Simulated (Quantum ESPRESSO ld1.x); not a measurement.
All-electron atom: Lr68+ in [Ar] 3d10 4s2 4p5. All-electron calculation, scalar-relativistic Kohn-Sham, LDA (Slater exchange, Perdew-Wang correlation), spin-polarised, spherical densities, point nucleus; open shells are filled with parallel spins first. Program: ld1.x of Quantum ESPRESSO 7.5.

Normalised radial functions P(r) = r R(r), r in bohr:

| r | 3d down |
|---|---|
| 0.0007812 | 0.0001 |
| 0.0009851 | 0.0002 |
| 0.001252 | 0.0003 |
| 0.001579 | 0.0006 |
| 0.002008 | 0.0012 |
| 0.002532 | 0.0021 |
| 0.003219 | 0.0039 |
| 0.004059 | 0.0071 |
| 0.00516 | 0.0132 |
| 0.006508 | 0.0238 |
| 0.008273 | 0.0436 |
| 0.01043 | 0.0775 |
| 0.01316 | 0.1357 |
| 0.01673 | 0.2372 |
| 0.02109 | 0.3967 |
| 0.02682 | 0.6522 |
| 0.03382 | 1.0107 |
| 0.04299 | 1.5035 |
| 0.05422 | 2.0628 |
| 0.06893 | 2.6216 |
| 0.08692 | 2.9761 |
| 0.1105 | 2.9661 |
| 0.1394 | 2.5169 |
| 0.1772 | 1.7253 |
| 0.2234 | 0.9317 |
| 0.2818 | 0.3689 |
| 0.3582 | 0.0937 |
| 0.4517 | 0.0150 |
| 0.5742 | 0.0012 |
| 0.7242 | 0.0000 |

3d down: eigenvalue -9148.1 eV, 0 radial nodes, <r> = 0.117 bohr, 90 % of the charge inside 0.180 bohr.

Timing: the calculation behind this took 1.4 s on one thread (processor not recorded).
